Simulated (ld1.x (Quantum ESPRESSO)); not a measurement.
Building the PAW potential for Pu (PBE, scalar-relativistic).

```
Element                 : Pu
Generator               : ld1.x (Quantum ESPRESSO) 7.5
Type                    : PAW
Functional              : PBE
Relativity              : scalar-relativistic
Frozen core             : [Xe] 4f14 5d10
Valence charge          : 16
Reference configuration : 5f6 6s2 6p6 6d0 7s2 7p0
Partial waves           : 6s (bound): rcut 2.04, rcutus 2.60 bohr; 7s (bound): rcut 2.04, rcutus 2.60 bohr; 6p (bound): rcut 2.40, rcutus 3.14 bohr; 7p (bound, empty): rcut 2.40, rcutus 3.14 bohr; 6d (bound, empty): rcut 3.34, rcutus 3.64 bohr; 6d channel at 5 Ry: rcut 3.34, rcutus 3.64 bohr; 5f (bound): rcut 1.10, rcutus 1.44 bohr; 5f channel at 0.45 Ry: rcut 1.10, rcutus 1.44 bohr
Local potential         : all-electron potential smoothed inside 1.30 bohr (lloc = -1)
Core correction         : a·sin(br)/r model core inside 0.85 bohr
Augmentation charge     : BESSEL, radius 1.04 bohr
```

All-electron outer shells of the reference configuration (PBE, scalar-relativistic, ld1.x):

```
shell  level (eV)  outermost node (bohr)  outermost maximum (bohr)
   5p     -223.00                   0.39                      0.67
   5d     -105.97                   0.41                      0.76
   6s      -49.01                   0.75                      1.29
   6p      -22.38                   0.85                      1.56
   7s       -3.85                   1.69                      3.47
   5f       -1.97                   0.42                      0.99
   6d       -1.32                   1.03                      2.48
   7p       -0.96                   2.19                      5.18
```

Task: Does the generator finish with these settings?

Result: Yes, a potential is produced and its reference levels are reproduced.

Task: Is the overlap operator S = 1 + Σ q|β⟩⟨β| positive definite (Bessel basis up to 400 Ry)?

Result: No: its lowest eigenvalue is -0.729, in the p channel, so the generalised eigenproblem breaks down once the basis is large enough.

Its largest configuration-test error is -240 meV (5f7 6s2 6p6 6d0 7s0 7p0). 1 of 7 tests not solved or not reliable. Not counted: 5f4 6s2 6p6 6d0 7s0 7p0 (solver errors, printed error -1178 eV).

The ghost test of this file was not conclusive. Its overlap operator is not positive definite in a basis up to 400 Ry (lowest eigenvalue s -0.03, p -0.73), so the file is unfit for use: the generalised eigenproblem breaks down once the basis is large enough, and its test numbers describe a broken file.

The run behind this took 3.6 s of wall time on one thread (processor not recorded).
